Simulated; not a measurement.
H2BClSi, SMILES `B[Si]Cl` (charge 0, multiplicity 3).

Cartesian coordinates (Å):
```xyz
5

B     -0.8414     0.0143     0.0089
Si     0.8934    -0.6295    -0.5631
Cl     2.6031     0.2091     0.1998
H     -0.8421     0.9015     0.8082
H     -1.8130    -0.4955    -0.4538
```
Charge 0, spin multiplicity 3.

Task: Give the CASSCF energy and the corrected energy for the program with frozen-core fic-MRCISD+Q@CASSCF(2e,2o)/cc-pVTZ // PBE0-D3(BJ)/def2-TZVP.

Result: 
```yaml
CASSCF energy: -774.2822 Ha
corrected_energy: -774.6990 Ha
weight_of_the_reference: 0.872
```
